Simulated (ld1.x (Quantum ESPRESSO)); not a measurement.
# Pseudopotential generation for fermium: TM, PBE, scalar-relativistic.

Fm (Z = 100), norm-conserving Troullier–Martins (Kleinman–Bylander form), made with ld1.x (Quantum ESPRESSO) 7.5 (PBE, scalar-relativistic). Core [Xe] 4f14 5d10 6s2, reference 5f12 6p6 6d0 7s1 7p0 (charge +1). Waves: 6p (bound): rc 2.70 bohr; 6d (bound, empty): rc 3.65 bohr; 5f (bound): rc 1.10 bohr; 7s (bound): rc 3.15 bohr. Local part: the s channel. Core correction: a·sin(br)/r model core inside 0.75 bohr.

Estimate the cutoffs (Ry, on a coarse ladder) from which the occupation-weighted sum of valence levels, in a spherical-Bessel basis at the reference potential, stays within 10 and 1 mRy of its value at 400 Ry.

200 Ry and 260 Ry.

What does a ghost test show?

No extra level below or beside the all-electron valence levels (p, d, f, s tested).

Which valence shell sets the plane-wave cutoff?

5f: its level needs 200 Ry to come within 1 mRy, against 15 Ry for 6p.

Tests: 5f12 6p6 6d0 7s2 7p0; 5f12 6p6 6d0 7s0 7p0; 5f11 6p6 6d0 7s0 7p0; 5f12 6p6 6d0 7s1.5 7p0; 5f13 6p6 6d0 7s0 7p0; 5f12 6p6 6d1 7s0 7p0; 5f11 6p6 6d1 7s1 7p0. Which has the largest error in its energy relative to the reference configuration, and how large is it?

5f13 6p6 6d0 7s0 7p0, with -514 meV (all-electron minus pseudo) on -0.36 eV.

Cost: the calculation behind this took 3.1 s of wall time on one thread (processor not recorded).
